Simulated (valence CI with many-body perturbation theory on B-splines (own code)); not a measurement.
## Ts³⁵⁺: M1 decay

Method: configuration interaction combined with many-body perturbation theory (CI+MBPT): four valence electrons over a frozen Dirac-Fock core [Xe] 4f14 5d10, radial functions for each j: 7 s, 7 p, 7 d, 7 f, 4 g, 2 h, with the one-electron correlation potential Σ1, the two-electron term Σ2, the three-electron term Σ3, Breit, model QED; selected CI, second order for the rest, scaled by the run's own slope (own B-spline code, finite nucleus).

No measured spectrum was set against this ion. As an estimate, large intervals hold to a few tenths of a per cent, small ones and those within an open d or f shell to about a per cent. The start configuration was taken from a lighter ion of the sequence.

Lines 51 to 100 of 120 in falling wavelength, among levels below 532840 cm⁻¹, chosen from the decays that carry over 1 % of a level's rate. Wavelengths and rates use the calculated energies. S is in atomic units (e²a₀⁴ for E2 and M2, e²a₀⁶ for E3), for M1 in squared Bohr magnetons. Weak lines are less certain than strong ones. Lines between different terms over intervals too small for the method are left out, as are lines whose strength nearly cancels.

Levels are named by their leading jj configuration (3d3/2^4 stands for four electrons in 3d with j = 3/2), which in mixed levels can hold well under half, so a name can repeat and another be missing. Letters in brackets count levels of one name in rising energy.

```tsv
λ vac (Å)	Upper	Lower	Type	A (s⁻¹)	S (a.u.)
1247	(5f5/2^2 5f7/2^2) J=3 [b]	(5f5/2^3 5f7/2) J=4 [b]	M1	2.84e+03	1.43e+00
1232	(5f5/2^3 5f7/2) J=6 [b]	(5f5/2^3 5f7/2) J=5 [a]	M1	2.68e+02	2.42e-01
1224	(5f5/2^2 5f7/2^2) J=3 [a]	(5f5/2^3 5f7/2) J=2 [b]	M1	1.43e+03	6.79e-01
1211	(5f5/2^2 5f7/2^2) J=8 [a]	(5f5/2^3 5f7/2) J=8	M1	1.07e+04	1.20e+01
1211	(5f5/2^3 5f7/2) J=3 [a]	(5f5/2^4) J=2	M1	5.71e+02	2.63e-01
1203	(5f5/2^2 5f7/2^2) J=4 [b]	(5f5/2^3 5f7/2) J=5 [b]	M1	1.19e+03	6.94e-01
1198	(5f5/2^3 5f7/2) J=2 [a]	(5f5/2^4) J=2	M1	7.88e+03	2.51e+00
1195	(5f5/2^2 5f7/2^2) J=7 [a]	(5f5/2^3 5f7/2) J=6 [a]	M1	1.11e+04	1.06e+01
1169	(5f5/2^2 5f7/2^2) J=8 [a]	(5f5/2^3 5f7/2) J=7	M1	5.18e+03	5.22e+00
1162	(5f5/2^3 5f7/2) J=3 [b]	(5f5/2^4) J=2	M1	1.76e+04	7.17e+00
1158	(5f5/2^2 5f7/2^2) J=1 [a]	(5f5/2^3 5f7/2) J=2 [b]	M1	9.00e+03	1.56e+00
1148	(5f5/2^2 5f7/2^2) J=2 [a]	(5f5/2^3 5f7/2) J=3 [b]	M1	6.49e+03	1.82e+00
1147	(5f5/2^2 5f7/2^2) J=4 [a]	(5f5/2^3 5f7/2) J=3 [a]	M1	7.97e+03	4.01e+00
1140	(5f5/2^2 5f7/2^2) J=2 [b]	(5f5/2^3 5f7/2) J=2 [b]	M1	1.36e+04	3.74e+00
1139	(5f5/2^2 5f7/2^2) J=5 [b]	(5f5/2^3 5f7/2) J=5 [b]	M1	6.50e+03	3.92e+00
1124	(5f5/2^2 5f7/2^2) J=3 [a]	(5f5/2^3 5f7/2) J=3 [b]	M1	8.47e+02	3.12e-01
1123	(5f5/2^2 5f7/2^2) J=6 [b]	(5f5/2^3 5f7/2) J=5 [b]	M1	4.65e+03	3.17e+00
1110	(5f5/2^3 5f7/2) J=5 [c]	(5f5/2^3 5f7/2) J=5 [a]	M1	1.96e+02	1.09e-01
1104	(5f5/2^2 5f7/2^2) J=2 [a]	(5f5/2^3 5f7/2) J=3 [a]	M1	4.48e+03	1.12e+00
1101	(5f5/2^2 5f7/2^2) J=4 [c]	(5f5/2^3 5f7/2) J=5 [b]	M1	4.59e+02	2.04e-01
1092	(5f5/2^2 5f7/2^2) J=3 [a]	(5f5/2^3 5f7/2) J=2 [a]	M1	1.49e+04	5.02e+00
1086	(5f5/2^2 5f7/2^2) J=5 [a]	(5f5/2^3 5f7/2) J=6 [a]	M1	8.07e+02	4.22e-01
1082	(5f5/2^2 5f7/2^2) J=3 [a]	(5f5/2^3 5f7/2) J=3 [a]	M1	7.77e+03	2.55e+00
1078	(5f5/2^3 5f7/2) J=4 [a]	(5f5/2^4) J=4	M1	1.43e+04	5.96e+00
1071	(5f5/2^3 5f7/2) J=2 [b]	(5f5/2^4) J=2	M1	2.92e+03	6.66e-01
1069	(5f5/2^2 5f7/2^2) J=6 [a]	(5f5/2^3 5f7/2) J=5 [a]	M1	3.14e+04	1.85e+01
1053	(5f5/2^2 5f7/2^2) J=2 [b]	(5f5/2^3 5f7/2) J=3 [b]	M1	2.17e+03	4.70e-01
1031	(5f5/2^2 5f7/2^2) J=2 [c]	(5f5/2^3 5f7/2) J=2 [b]	M1	2.07e+03	4.21e-01
1025	(5f5/2^2 5f7/2^2) J=2 [b]	(5f5/2^3 5f7/2) J=2 [a]	M1	6.95e+03	1.39e+00
1019	(5f5/2^2 5f7/2^2) J=9	(5f5/2^3 5f7/2) J=8	M1	1.22e+04	9.06e+00
1018	(5f5/2^2 5f7/2^2) J=2 [a]	(5f5/2^3 5f7/2) J=1 [a]	M1	1.77e+04	3.46e+00
1009	(5f5/2^2 5f7/2^2) J=4 [a]	(5f5/2^3 5f7/2) J=4 [a]	M1	2.01e+04	6.87e+00
1004	(5f5/2^2 5f7/2^2) J=4 [b]	(5f5/2^3 5f7/2) J=3 [b]	M1	8.12e+03	2.74e+00
990.7	(5f5/2^2 5f7/2^2) J=5 [a]	(5f5/2^3 5f7/2) J=4 [a]	M1	1.64e+04	6.51e+00
984.0	(5f5/2^2 5f7/2^2) J=3 [b]	(5f5/2^3 5f7/2) J=2 [b]	M1	2.35e+03	5.81e-01
970.0	(5f5/2^2 5f7/2^2) J=4 [b]	(5f5/2^3 5f7/2) J=3 [a]	M1	3.92e+03	1.19e+00
969.1	(5f5/2^2 5f7/2^2) J=8 [b]	(5f5/2^3 5f7/2) J=7	M1	6.01e+03	3.45e+00
959.4	(5f5/2^2 5f7/2^2) J=2 [c]	(5f5/2^3 5f7/2) J=3 [b]	M1	4.57e+03	7.47e-01
958.0	(5f5/2^2 5f7/2^2) J=3 [a]	(5f5/2^3 5f7/2) J=4 [a]	M1	1.01e+03	2.29e-01
954.9	(5f5/2^3 5f7/2) J=3 [a]	(5f5/2^4) J=4	M1	5.22e+03	1.18e+00
954.7	(5f5/2^2 5f7/2^2) J=1 [a]	(5f5/2^3 5f7/2) J=1 [a]	M1	9.68e+03	9.36e-01
935.8	(5f5/2^2 5f7/2^2) J=2 [c]	(5f5/2^3 5f7/2) J=2 [a]	M1	7.81e+03	1.19e+00
932.1	(5f5/2^2 5f7/2^2) J=4 [c]	(5f5/2^3 5f7/2) J=3 [b]	M1	1.78e+04	4.82e+00
928.3	(5f5/2^2 5f7/2^2) J=2 [c]	(5f5/2^3 5f7/2) J=3 [a]	M1	8.41e+03	1.25e+00
927.2	(5f5/2^2 5f7/2^2) J=6 [b]	(5f5/2^3 5f7/2) J=7	M1	3.13e+02	1.20e-01
924.1	(5f5/2^3 5f7/2) J=3 [b]	(5f5/2^4) J=4	M1	8.71e+02	1.78e-01
918.3	(5f5/2^2 5f7/2^2) J=3 [b]	(5f5/2^3 5f7/2) J=3 [b]	M1	2.09e+03	4.20e-01
902.8	(5f5/2^2 5f7/2^2) J=5 [b]	(5f5/2^3 5f7/2) J=6 [a]	M1	4.76e+03	1.43e+00
902.7	(5f5/2^2 5f7/2^2) J=4 [c]	(5f5/2^3 5f7/2) J=3 [a]	M1	1.75e+03	4.30e-01
896.7	(5f5/2^2 5f7/2^2) J=3 [b]	(5f5/2^3 5f7/2) J=2 [a]	M1	2.48e+03	4.64e-01
```

The calculation behind this needed 3.9 min of wall time on one thread of Intel Xeon at 2.3 GHz. The host was shared with other jobs, which can slow a run.
